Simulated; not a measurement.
**CH6FNSi (SMILES CN[SiH2]F): the energy to break a bond**

The species is CH6FNSi (10 atoms), meant as a singlet with charge 0. SMILES: `CN[SiH2]F`. The shape was relaxed beforehand at r2SCAN/def2-SVP. This is one conformer, not always the lowest.

```xyz
10

C    -0.8574    0.8630   -0.7097
N    -0.5109   -0.0792    0.3390
Si    1.0385   -0.7444    0.6180
F     1.4600   -1.9387   -0.4159
H    -1.3261    0.3862   -1.5911
H    -1.5453    1.6435   -0.3411
H     0.0526    1.3746   -1.0613
H    -1.3142   -0.5303    0.7680
H     1.0330   -1.3503    1.9745
H     2.0529    0.3243    0.4227
```

Wanted: the dissociation energy of the H8–N2 bond into doublet H and doublet CH5FNSi (shapes relaxed at r2SCAN/def2-SVP, no zero-point term). 1 Eh = 2625.50 kJ/mol = 27.2114 eV. Totals in Eh; open shells run unrestricted unless said.

```
          level  program      CH6FNSi  doublet H  doublet CH5FNSi
    HF/def2-SVP  unnamed  -484.019428  -0.499278      -483.383573
   PBE/def2-SVP  unnamed  -485.257010  -0.498629      -484.587714
r2SCAN/def2-SVP  unnamed  -485.507140  -0.499209      -484.837664
```

Problem. Work out the dissociation energy at each level.

Solution. 
1. HF/def2-SVP: (-0.499278) + (-483.383573) − (-484.019428) = 0.136577 Eh = 358.6 kJ/mol = 3.72 eV.
2. PBE/def2-SVP: (-0.498629) + (-484.587714) − (-485.257010) = 0.170667 Eh = 448.1 kJ/mol = 4.64 eV.
3. r2SCAN/def2-SVP: (-0.499209) + (-484.837664) − (-485.507140) = 0.170267 Eh = 447.0 kJ/mol = 4.63 eV.

The levels span 359 to 448 kJ/mol; no measured value is set beside them. Hartree–Fock lacks the correlation of the bonding electrons, so it comes out low. A bond enthalpy at 298 K also holds the loss of zero-point energy and thermal terms.

Timing: 9 timed runs behind this took 0.04 to 9.3 s of wall time each (median 1.9 s), on one thread of Arm Neoverse V1. Launch command of the longest: `dft run run.yaml --threads 1 --pin off --max-ram 3480MiB --events-out events.jsonl --progress --plain --runs-dir runs`. The hosts were shared with other jobs. The program was a development build.
